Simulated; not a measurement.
CH₆BClSn (`B[CH2][SnH2][Cl]`). Total charge 0; spin multiplicity 1. Sn: def2 effective core potential. The structure was optimised at the PBE0-D4/def2-TZVP level. It is one conformer, not always the lowest.

```xyz
10

B     0.057    0.111   -1.573
C    -0.242   -0.901   -0.481
Sn   -0.088    0.463    1.216
Cl    1.971   -0.031    2.195
H     1.190    0.371   -1.865
H    -0.831    0.738   -2.079
H     0.520   -1.641   -0.230
H    -1.251   -1.305   -0.399
H    -1.279    0.072    2.367
H    -0.046    2.123    0.848
```

Problem. What is the dipole moment at r2SCAN/def2-TZVPP? (Best estimate.)

Solution. Computed: 2.31 D, with components (-2.29, -0.25, -0.17) D in this frame, pointing from negative to positive charge.

Problem. And with PBE, B3LYP, ωB97M-V? (Estimate.)

Solution. The program gave: PBE 2.21 D, B3LYP 2.30 D, ωB97M-V 2.33 D.

Problem. Give the Mulliken charges with r2SCAN, ωB97M-V, PBE in def2-TZVPP. (An estimate is asked.)

Solution. Computed: 
```tsv
atom	r2SCAN	ωB97M-V	PBE
B1	-0.14	-0.28	-0.20
C2	-0.33	-0.42	-0.34
Sn3	0.77	0.66	0.74
Cl4	-0.39	-0.35	-0.36
H5	0.02	0.09	0.03
H6	0.00	0.08	0.02
H7	0.14	0.18	0.15
H8	0.13	0.17	0.15
H9	-0.10	-0.07	-0.09
H10	-0.09	-0.06	-0.09
```

B3LYP here is the variant with VWN-RPA as its local correlation; programs differ in this.

Wall times of runs on this molecule (10 atoms): PBE0-D4/def2-TZVPP single point, 3.1 s; wB97M-V/def2-TZVPP single point, 12 s; PBE0-D4/def2-TZVP relaxation, 45 s. They ran on 4 threads of Arm Neoverse V1. The hosts were shared, so the times are rough. The program was a development build.
